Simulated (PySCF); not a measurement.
`FB(F)C1=NC=CN=C1`, C4H3BF2N2

Geometry:
```json
{"atom": "F1", "x (Å)": "2.707", "y (Å)": "1.603", "z (Å)": "-0.624"}
{"atom": "B2", "x (Å)": "2.208", "y (Å)": "0.433", "z (Å)": "-0.309"}
{"atom": "F3", "x (Å)": "3.101", "y (Å)": "-0.528", "z (Å)": "-0.176"}
{"atom": "C4", "x (Å)": "0.680", "y (Å)": "0.153", "z (Å)": "-0.100"}
{"atom": "C5", "x (Å)": "0.208", "y (Å)": "-1.124", "z (Å)": "0.235"}
{"atom": "N6", "x (Å)": "-1.076", "y (Å)": "-1.385", "z (Å)": "0.414"}
{"atom": "C7", "x (Å)": "-1.922", "y (Å)": "-0.379", "z (Å)": "0.265"}
{"atom": "C8", "x (Å)": "-1.475", "y (Å)": "0.898", "z (Å)": "-0.066"}
{"atom": "N9", "x (Å)": "-0.195", "y (Å)": "1.159", "z (Å)": "-0.245"}
{"atom": "H10", "x (Å)": "0.890", "y (Å)": "-1.954", "z (Å)": "0.359"}
{"atom": "H11", "x (Å)": "-2.969", "y (Å)": "-0.605", "z (Å)": "0.413"}
{"atom": "H12", "x (Å)": "-2.153", "y (Å)": "1.730", "z (Å)": "-0.191"}
```

Method: PySCF, quadratic response PBE0/def2-SVPD first hyperpolarisability, Taylor convention, gas phase. Geometry: GFN2-xTB.

Task: Give the tensor of the second harmonic β(−2ω;ω,ω) at 1064 nm in the axes of these coordinates.

Result: In au, Taylor convention; rows are the first index (the induced dipole):
|  | xx | yy | zz | xy | xz | yz |
| --- | --- | --- | --- | --- | --- | --- |
| x | -123.2 | +26.5 | -2.6 | -76.1 | +28.8 | +1.1 |
| y | -76.6 | +16.8 | +0.3 | +22.4 | +1.8 | -6.5 |
| z | +28.8 | -7.0 | +1.0 | +1.7 | -4.3 | +0.1 |

Norm of βᵢ = ⅓ Σⱼ (βᵢⱼⱼ + βⱼᵢⱼ + βⱼⱼᵢ): 121.3 au, hyper-Rayleigh value 68.2 au.

Timing: the PySCF run behind this (12 atoms in its input) took 28 s (wall time) on one thread of Arm Neoverse V1, with a peak memory of 0.81 GiB. The host was shared, so the time is rough.
